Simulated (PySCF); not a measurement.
Level of theory: σ from GIAO-PBE0/pcSseg-1, geometry: GFN2-xTB, in PySCF (one computed conformer, fast rotation and ring inversion assumed for equivalent nuclei, no solvent model, no relativistic terms).

Referencing at the same level of theory: 1H and 13C against TMS. Shifts are as computed. Against solution values, carbons near 30 ppm lie about +3 ppm off and those near 130 ppm about +5 ppm. Of 1211 compounds with measured shifts, 218 miss one by over three times the rms of a fit or turn the order of signals round; such compounds aren't used in these exercises.

Problem. Order these molecules by the shift of their most deshielded carbon, lowest δ first.
A. C=Cc1nncnc1C
B. C=Cc1ncc(C)nn1
C. C#Cc1nnn(C)c1C
D. C[C@@H]1C[P@]1(C)=O

Solution. D (21.4 ppm, three-membered-ring carbon), C (145.3 ppm, substituted aromatic carbon next to a ring nitrogen), A (160.8 ppm, aromatic CH between two ring heteroatoms), B (167.0 ppm, substituted aromatic carbon next to a ring nitrogen).

Problem. Order these molecules by the shift of their most deshielded carbon-bound hydrogen, lowest δ first.
A. C#Cc1nnn(C)c1C
B. C=Cc1nncnc1C
C. C[C@@H]1C[P@]1(C)=O
D. C=Cc1ncc(C)nn1

Solution. C (1.56 ppm, hydrogen on a methyl carbon bonded to P), A (4.03 ppm, hydrogen on a methyl carbon bonded to N), D (8.62 ppm, hydrogen on an aromatic CH next to a ring nitrogen), B (9.67 ppm, hydrogen on an aromatic CH between two ring heteroatoms).

Problem. How many 13C and 1H signals does each give (equivalence by symmetry and fast rotation, but not about amide C–N or C=N bonds)? `C[C@@H]1C[P@]1(C)=O`, `C#Cc1nnn(C)c1C`, `C=Cc1ncc(C)nn1`, `C=Cc1nncnc1C`

Solution. C[C@@H]1C[P@]1(C)=O: 4 C, 5 H; C#Cc1nnn(C)c1C: 6 C, 3 H; C=Cc1ncc(C)nn1: 6 C, 5 H; C=Cc1nncnc1C: 6 C, 5 H.

Cost: 4 timed runs behind this (PBE0/pcSseg-1 NMR shielding; inputs of 15 to 16 atoms) needed 18 to 91 s of wall time each, on one thread of Arm Neoverse V2 (where recorded). Some hosts were shared with other jobs, which can slow a run.
